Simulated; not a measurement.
Reactions of C2H7FN2Si (`C=C[Si](N)(N)F`).

Gas-phase electronic energies from the program, PBE0-D4/def2-TZVP geometries. CBS: MP2 limit from def2 TZ/QZ plus the TZ coupled-cluster correction, frozen cores. This one scheme is used for every species, atoms too. DFT in def2-TZVPP. B3LYP here is the variant with VWN-RPA as its local correlation; programs differ in this. Open shells (•) are unrestricted, without spin–orbit coupling. Spin–orbit coupling would lower the free atoms: a little for C, F, Si. For Br outer-core shells are correlated without core-valence functions, so the limit isn't a true one: a few kJ/mol of doubt a bond, and 10 to 20 or more in all where bonds break to atoms. Scalar relativity is left out up to krypton. Each species was taken in one conformer, which may not be the lowest.

| reaction | CCSD/CBS(def2) (kcal/mol) | PBE0-D4 (kcal/mol) | B3LYP-D4 (kcal/mol) |
| --- | --- | --- | --- |
| `C=C[Si](N)(N)F` → F• + `C=C[Si](N)N`• | 164.9 | 158.1 | 159.7 |
| `C=C[Si](N)(N)F` + H₂O → `C=C[Si](N)(N)O` + H–F | 12.3 | 11.5 | 12.2 |
| `C=C[Si](N)(N)F` + H₂O → `N[Si](N)(O)F` + `C=C` | -26.7 | -24.9 | -26.4 |
| `C=C[Si](N)(N)F` → 2 C• + F• + 7 H• + 2 N• + Si• | 1217.8 | 1233.0 | 1237.2 |
| `C=C[Si](N)(N)F` + HCl → `C=C[Si](N)(N)Cl` + H–F | 11.4 | 9.4 | 11.6 |
| `C=C[Si](N)(N)F` + `N[SiH2][SiH2]Cl` → `N[Si](N)(N)F` + `C=C[SiH2][SiH2]Cl` | -4.4 | -4.5 | -4.2 |
| `C=C[Si](N)(N)F` + `BrB1C=C1` → `C=C[Si](N)(N)Br` + `FB1C=C1` | 4.2 | 2.1 | 2.6 |
| `C=C[Si](N)(N)F` + H₂O → `C=C[Si](N)(O)F` + NH₃ | -9.9 | -9.7 | -10.4 |
| `C=C[Si](N)(N)F` + CH₃OH → `C=C[Si](N)(F)OC` + NH₃ | -10.8 | -10.1 | -11.3 |
| `C=C[Si](N)(N)F` + `C#CO` → `C#COC=C` + `N[SiH](N)F` | 15.9 | 14.9 | 14.2 |

Problem. Give the CCSD(T)/CBS values in the same order. (An estimate is asked.)

Solution. Computed: 166.7, 11.8, -25.9, 1236.4, 10.5, -4.3, 3.9, -9.8, -10.9, 15.7 kcal/mol.

Largest T1 diagnostic: 0.023, for `C=C[Si](N)N`•.

Wall times of runs on species here (2 to 15 atoms): PBE0-D4/def2-TZVPP single point (22 runs), 0.15 to 10 s each on 2 to 4 threads, plus one NVIDIA H100 GPU for 5 of the runs; PBE0-D4/def2-TZVP vibrational analysis (15 runs), 0.8 s to 3.8 min each on 2 to 4 threads. They ran on various AMD EPYC and Arm Neoverse processors (where recorded). Some hosts and some GPUs were shared with other jobs. The program was a development build.
